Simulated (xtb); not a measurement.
AgCl (SMILES [Cl][Ag]), singlet, geometry from GFN2-xTB (such geometries of metal compounds can be far from the true shape). Base run: GFN1-xTB in xtb.

Input for xtb:
```
$ xtb mol.xyz --gfn 1 --chrg 0 --uhf 0 --json

# file mol.xyz
2

Ag    -0.00000000    -0.00000000    -0.58724977
Cl     0.00000000     0.00000000     1.62357288
```

The base run was repeated with changes; each row names its change, and settings that it needs were set with it.

```csv
change,ΔE vs base (kcal/mol),SCF cycles,dipole (D)
base,0.000,10,6.20
charge = 0; multiplicity = 3,70.3,8,1.86
charge = 2; multiplicity = 1,871.2,15,-
charge = -1; multiplicity = 2,-105.4,7,-
charge = 1; multiplicity = 4,420.7,8,-
charge = 1; multiplicity = 2,352.7,13,-
charge = 0; multiplicity = 5,220.9,9,1.01
```

All states are at the same geometry, so the differences are vertical. In GFN-xTB differences between charges lack an empirical shift and aren't ionisation energies, and spin states lack spin polarisation.
